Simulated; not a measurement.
Neutral livermorium, 116 electrons, occupied as [Rn] 5f14 6d10 7s2 7p4 (a chosen configuration; the ground configuration is not known).

Method: Dirac Kohn-Sham, PBE, spin-unpolarised, spherical densities, finite nucleus; open shells fill j = l - 1/2 first; Fermi nuclear charge, rms radius 6.12 fm (estimated from 0.836 A^(1/3) + 0.57 fm); computed with a radial shooting solver on a logarithmic mesh with Libxc functionals.

Energy parts (hartree):
| part | energy |
|---|---|
| total | -52239.4083 |
| kinetic | 77911.8276 |
| electron-nucleus | -147743.4250 |
| Hartree | 18349.1800 |
| exchange-correlation | -756.9910 |

Orbitals (lengths in bohr, moments of r in powers of bohr; <r^-3> diverges for s and p1/2; r(max) is where P^2 peaks):
orbital,occ.,eigenvalue (hartree),<r^-3>,r(max),<r^4>
1s1/2,2,-7753.343,-,0.004763,4.950e-08
2s1/2,2,-1604.049,-,0.03223,5.759e-06
2p1/2,2,-1569.976,-,0.02033,2.895e-06
2p3/2,4,-1080.532,85120,0.03314,9.979e-06
3s1/2,2,-433.6186,-,0.09351,0.0002101
3p1/2,2,-415.5092,-,0.08446,0.0001661
3p3/2,4,-296.4207,23560,0.1091,0.0004037
3d3/2,4,-266.6751,4280,0.08220,0.0002407
3d5/2,6,-247.3276,2751,0.08808,0.0002987
4s1/2,2,-126.2972,-,0.2075,0.003929
4p1/2,2,-117.0889,-,0.2012,0.003721
4p3/2,4,-82.75301,7029,0.2460,0.007926
4d3/2,4,-68.16073,1258,0.2320,0.007400
4d5/2,6,-62.85075,777.0,0.2431,0.008811
4f5/2,6,-43.75800,213.9,0.1977,0.006996
4f7/2,8,-42.17741,192.1,0.2024,0.007584
5s1/2,2,-34.10709,-,0.4117,0.05542
5p1/2,2,-29.86102,-,0.4135,0.05925
5p3/2,4,-19.77587,2060,0.4963,0.1238
5d3/2,4,-13.52190,337.5,0.5098,0.1580
5d5/2,6,-12.13343,204.0,0.5322,0.1890
5f5/2,6,-4.66757,43.77,0.5619,0.3489
5f7/2,8,-4.35423,38.68,0.5736,0.3835
6s1/2,2,-6.87547,-,0.8033,0.8755
6p1/2,2,-5.25273,-,0.8357,1.109
6p3/2,4,-2.95019,441.8,1.023,2.700
6d3/2,4,-1.02756,51.34,1.182,7.081
6d5/2,6,-0.82405,29.16,1.250,9.504
7s1/2,2,-0.73817,-,1.753,29.09
7p1/2,2,-0.35742,-,1.993,66.29
7p3/2,2,-0.13166,33.57,2.754,337.5

The highest occupied level is 7p3/2 at -3.583 eV. The density falls to 0.001 e/bohr^3 at r = 4.84 bohr.

Time and hardware: the calculation behind this took 0.29 s of wall time on one thread (processor not recorded).
